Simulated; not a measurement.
Program: an electronic-structure code. Geometries: PBE0-D4/def2-TZVP. ΔE: electronic, gas phase. CCSD(T)/CBS is the MP2 limit (def2-TZVPP, def2-QZVPP) plus CCSD(T) − MP2 in def2-TZVPP, frozen cores. DFT in def2-TZVPP. For Ga, Se outer-core shells are correlated without core-valence functions, which leaves a few kJ/mol of doubt a bond. Scalar relativity is left out up to krypton. Each species was taken in one conformer, which may not be the lowest.

`[SiH3][Se][GaH2]` + `OCF` → `FCO[SiH3]` + `[GaH2][SeH]`  (ligand exchange at the Si–Se bond)

Task: Is it downhill or uphill in electronic energy at CCSD(T)/CBS, and by how much? (An estimate is asked.)

Result: Computed: Downhill: ΔE = -15.3 kJ/mol.

Task: What do these levels give: B2PLYP, r2SCANh, r2SCAN0, BHLYP, MP2/def2-QZVPP, CCSD/CBS(def2)? (Estimate.)

Result: Computed: B2PLYP -23.8, r2SCANh -16.4, r2SCAN0 -15.7, BHLYP -29.1, MP2/def2-QZVPP -14.3, CCSD/CBS(def2) -18.0 kJ/mol.

Largest T1 diagnostic among the species: 0.012.

In def2-TZVPP, CCSD(T) changes the Hartree–Fock value by +14.0 kJ/mol (the triples alone add +2.6 kJ/mol) and MP2 changes it by +17.5 kJ/mol. The D4 term adds +4.9 kJ/mol with B3LYP and +2.6 kJ/mol with PBE0; it sums over pairs of atoms, weighted by their polarisabilities, and B3LYP, whose exchange is more repulsive, gets the larger term. At CCSD(T), def2-SVP lies −5.7 kJ/mol from the extrapolated value and def2-TZVPP −4.5 kJ/mol.

B3LYP here is the variant with VWN-RPA as its local correlation; programs differ in this.

Wall times of runs on species here (5 to 9 atoms): PBE0-D4/def2-TZVPP single point (4 runs), 0.9 to 3.3 s each; MP2/def2-QZVPP single point (4 runs), 4.3 to 22 s each; PBE0-D4/def2-TZVP relaxation (4 runs), 6.5 to 85 s each; PBE0-D4/def2-TZVP vibrational analysis (4 runs), 24 s to 2 min each. They ran on 2 to 4 threads of Arm Neoverse V1 or Intel Xeon Platinum 8175M (where recorded). Some hosts were shared, and the program was a development build.
